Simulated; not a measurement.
Pu, configuration [Rn] 5f6 7s1.5 6d0.5 (fractional occupations, a model configuration).

All-electron calculation, Dirac Kohn-Sham, PW91, spin-unpolarised, spherical densities, point nucleus; open shells are shared between the two j in proportion to 2j + 1. Program: a radial shooting solver on a logarithmic mesh with Libxc functionals.

Energy parts (eV):
total: -808024.15
kinetic: 1004192.18
electron-nucleus: -2099127.38
Hartree: 300541.18
exchange-correlation: -13630.13

Orbitals (lengths in bohr, moments of r in powers of bohr; <r^-3> diverges for s and p1/2; r(max) is where P^2 peaks):
orbital     occ.  eigenvalue (eV)  <r^-3>    r(max)      <r^2>
1s1/2          2        -122111.2       -  0.007793  0.0002456
2s1/2          2        -22989.83       -   0.04692   0.003608
2p1/2          2        -22176.65       -   0.03330   0.002476
2p3/2          4        -17910.61   38220   0.04250   0.003639
3s1/2          2        -5841.563       -    0.1326    0.02336
3p1/2          2        -5473.302       -    0.1226    0.02095
3p3/2          4        -4484.665    9570    0.1409    0.02705
3d3/2          4        -3909.202    1707    0.1081    0.02024
3d5/2          6        -3711.228    1297    0.1130    0.02186
4s1/2          2        -1505.526       -    0.2949     0.1079
4p1/2          2        -1338.812       -    0.2907     0.1074
4p3/2          4        -1078.237    2555    0.3258     0.1344
4d3/2          4        -815.1205   429.5    0.3132     0.1331
4d5/2          6        -767.5747   317.3    0.3232     0.1415
4f5/2          6        -421.4041   79.38    0.2735     0.1335
4f7/2          8        -408.7826   74.08    0.2778     0.1376
5s1/2          2        -335.6387       -    0.6092     0.4575
5p1/2          2        -269.9471       -    0.6257     0.4951
5p3/2          4        -206.6423   617.8    0.6979     0.6206
5d3/2          4        -110.9163   86.57    0.7502     0.7789
5d5/2          6        -101.5128   62.95    0.7736     0.8329
6s1/2          2         -48.5591       -     1.295      2.253
6p1/2          2         -29.6978       -     1.414      2.867
6p3/2          4         -19.8368   90.22     1.621      3.910
7s1/2        1.5          -3.8168       -     3.494      19.62
5f5/2    2.57143          -2.2620   6.787    0.9828      2.620
6d3/2        0.2          -1.5064   3.898     2.399      15.92
5f7/2    3.42857          -1.2540   6.019     1.004      3.027
6d5/2        0.3          -1.1189   2.407     2.585      19.91

The highest occupied level is 6d5/2 at -1.119 eV. Summed over all electrons, <r^2> = 98.76 bohr^2, which gives a Langevin (diamagnetic) susceptibility term of -78.2 x 10^-6 cm^3/mol. The density falls to 0.001 e/bohr^3 at r = 5.17 bohr.

Timing: the run behind this needed 0.26 s of wall time on one thread (processor not recorded).
